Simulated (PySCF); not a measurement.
One of the candidates below gave these computed data.

All candidates are C7H11F3O.

| technique | computed result |
| --- | --- |
| Rotational structure | rotational constants A, B, C: 1.755, 0.624, 0.512 GHz [GFN2-xTB] |
| 1H NMR | chemical shifts (computed TMS as zero) by class: 6.07 (1 H), 4.70 (1 H), 4.42 (1 H), 4.19 (1 H), 3.87 (1 H), 3.54 (1 H), 2.83 (1 H), 2.24 (1 H), 1.98 (1 H), 1.87 (1 H), 1.00 (1 H) ppm [GIAO PBE0/pcSseg-1] |
| 13C NMR | chemical shifts (computed TMS as zero) by class: 124.4 (1 C), 87.7 (1 C), 71.0 (1 C), 69.1 (1 C), 43.8 (1 C), 41.5 (1 C), 31.5 (1 C) ppm [GIAO PBE0/pcSseg-1] |
| NMR, other nuclei | isotropic shieldings of nuclei other than C and H, by class: 303 (1 O), 314 (1 F), 327 (1 F), 434 (1 F) ppm [GIAO PBE0/pcSseg-1] |
| Dipole | 1.51 D [PBE0/pcSseg-1] |

Electronic properties: PySCF, gas phase, density fitting. Levels stand in brackets. Isolated species at its GFN2-xTB geometry (one conformer only). NMR classes are plain means over equivalent atoms (diastereotopic ones count apart unless rotation or inversion swaps them), as if these changed places fast.

Problem. Which candidate is it?
A. `CC(C)C1(OC(F)(F)F)CC1`
B. `C=CO[C@H](CC)CC(F)(F)F`
C. `FC(F)(F)CC[C@H]1CCOC1`
D. `CC(C)(C)OCC(F)=C(F)F`
E. `FC[C@@H]1COC[C@H](C(F)F)C1`

Solution. E. It is `FC[C@@H]1COC[C@H](C(F)F)C1`. Numbering: `[F:1][CH2:2][C@@H:3]1[CH2:4][O:5][CH2:6][C@H:7]([CH:8]([F:9])[F:10])[CH2:11]1`. Its formula, C7H11F3O, gives 1 degree of unsaturation: 1 ring and 0 π bonds in the structure found. 7 carbons fall into 7 classes; from least to most shielded: CHF2 carbon [C8] (124.4 ppm), sp3 C–F carbon [C2] (87.7 ppm), ring sp3 carbon bound to oxygen [C4] (71.0 ppm), ring sp3 carbon bound to oxygen [C6] (69.1 ppm), sp3 CH carbon [C7] (43.8 ppm), sp3 CH carbon [C3] (41.5 ppm), ring CH2 carbon [C11] (31.5 ppm). Hydrogen classes from least to most shielded: 1 H on a CHF2 carbon, C8 (6.07 ppm), 1 H on an sp3 C–F carbon, C2 (4.70 ppm), 1 H on an sp3 carbon bound to oxygen, C6 (4.42 ppm), 1 H on an sp3 C–F carbon, C2 (4.19 ppm), 1 H on an sp3 carbon bound to oxygen, C4 (3.87 ppm), 1 H on an sp3 carbon bound to oxygen, C6 (3.54 ppm), 1 H on an sp3 carbon bound to oxygen, C4 (2.83 ppm), 1 H on a ring CH2 carbon, C11 (2.24 ppm), 1 H on an sp3 CH carbon, C3 (1.98 ppm), 1 H on an sp3 CH carbon, C7 (1.87 ppm), 1 H on a ring CH2 carbon, C11 (1.00 ppm). The other shieldings belong to: 303 ppm, cyclic ether oxygen [O5]; 314 ppm, fluorine of a CF2 group [F9]; 327 ppm, fluorine of a CF2 group [F10]; 434 ppm, alkyl fluorine [F1]. The optimised geometry has point group C1 and is an asymmetric top.

The others, at the same levels:
- `CC(C)(C)OCC(F)=C(F)F` fails: it has 5 carbon classes against 7; its computed 13C shifts are 168.4 (1 C), 140.8 (1 C), 76.9 (1 C), 64.0 (1 C), 30.1 (3 C) ppm, 1H shifts are 4.62 (2 H), 1.31 (9 H) ppm and smallest rotational constant is 0.604 GHz (against 0.512 GHz).
- `CC(C)C1(OC(F)(F)F)CC1` fails: it has 5 carbon classes against 7; its computed 13C shifts are 131.0 (1 C), 70.6 (1 C), 41.5 (1 C), 20.4 (2 C), 15.0 (2 C) ppm, 1H shifts are 1.47 (2 H), 1.25 (6 H), 0.86 (1 H), 0.63 (2 H) ppm and rotational constant A is 1.603 GHz (against 1.755 GHz).
- `C=CO[C@H](CC)CC(F)(F)F` fails: its computed 13C shifts are 158.0 (1 C), 135.1 (1 C), 89.7 (1 C), 74.5 (1 C), 40.2 (1 C), 33.4 (1 C), 13.5 (1 C) ppm, 1H shifts are 6.65 (1 H), 4.30 (1 H), 4.29 (1 H), 4.00 (1 H), 2.84 (1 H), 2.00 (1 H), 1.96 (1 H), 1.62 (1 H), 1.15 (3 H) ppm and rotational constant A is 1.349 GHz (against 1.755 GHz).
- `FC(F)(F)CC[C@H]1CCOC1` fails: its computed 13C shifts are 136.0 (1 C), 78.1 (1 C), 71.4 (1 C), 43.9 (1 C), 39.0 (1 C), 34.5 (1 C), 28.4 (1 C) ppm, 1H shifts are 4.25 (1 H), 4.20 (1 H), 4.14 (1 H), 3.27 (1 H), 2.12 (1 H), 1.98 (1 H), 1.97 (1 H), 1.86 (1 H), 1.79 (1 H), 1.25 (1 H), 1.18 (1 H) ppm and rotational constant A is 2.959 GHz (against 1.755 GHz).

Each candidate is one conformer, not necessarily the lowest. The conformers computed, where there is a choice (atom-mapped SMILES and torsion angles):
- `[CH3:1][C:2]([CH3:3])([CH3:4])[O:5][CH2:6][C:7]([F:8])=[C:9]([F:10])[F:11]`: C1–C2–O5–C6 171°, C2–O5–C6–C7 75°, O5–C6–C7–F8 -118°
- `[CH3:1][CH:2]([CH3:3])[C:4]1([O:5][C:6]([F:7])([F:8])[F:9])[CH2:10][CH2:11]1`: C1–C2–C4–O5 63°, C2–C4–O5–C6 -118°, C4–O5–C6–F7 42°

The conformers of `FC[C@@H]1COC[C@H](C(F)F)C1`, `C=CO[C@H](CC)CC(F)(F)F` and `FC(F)(F)CC[C@H]1CCOC1` aren't listed.

Cost: 5 timed runs behind this (PBE0/pcSseg-1 NMR shielding; inputs of 22 atoms) took 48 to 57 s of wall time each (median 54 s), on one thread of Arm Neoverse V1 (where recorded). Some hosts were shared with other jobs.
